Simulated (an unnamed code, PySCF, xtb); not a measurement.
Reaction R1 + R2 → P1, each structure at its B3LYP-D3(BJ)/def2-TZVP stationary point, reached from a drawn start (curvature not checked).
P1, FH3O (SMILES F.O) (charge 0, multiplicity 1):
| atom | x (Å) | y (Å) | z (Å) |
|---|---|---|---|
| O | 0.1655 | 0.0645 | 0.7099 |
| H | -0.4929 | -0.4498 | 1.1903 |
| H | 1.0074 | -0.3876 | 0.8345 |
| H | -0.2299 | 0.3416 | -0.9102 |
| F | -0.4499 | 0.4313 | -1.8244 |
R1: H2O (SMILES O), charge 0, multiplicity 1.
R2, HF (SMILES F) (charge 0, multiplicity 1):
```xyz
2

F      0.0000     0.0000     0.4622
H      0.0000     0.0000    -0.4622
```

P less R. No zero-point or thermal terms. One arrangement of each flexible species, with no search for the lowest. No counterpoise correction.

Frozen-core correlation throughout.

Run with the unnamed code; PySCF for the D3/D4 terms; xtb for the GFN methods. Each number belongs to the level named beside it.

The comparison value is -8.93 kcal/mol (CCSD(T)/aug-cc-pVTZ). It is a level with limits of its own, not the exact answer.

Question: Order these levels by how close they come to the comparison value for the reaction energy, closest first: GFN2-xTB, B3LYP-D4/def2-TZVPPD, revPBE-D3(BJ)/def2-TZVPPD, BLYP-D3(BJ)/def2-TZVPPD, SCS-MP2/aug-cc-pVDZ. Give each level's value less the comparison value.

Answer: BLYP-D3(BJ)/def2-TZVPPD (-0.06 kcal/mol), B3LYP-D4/def2-TZVPPD (-0.29 kcal/mol), SCS-MP2/aug-cc-pVDZ (0.49 kcal/mol), revPBE-D3(BJ)/def2-TZVPPD (0.73 kcal/mol), GFN2-xTB (-0.93 kcal/mol)
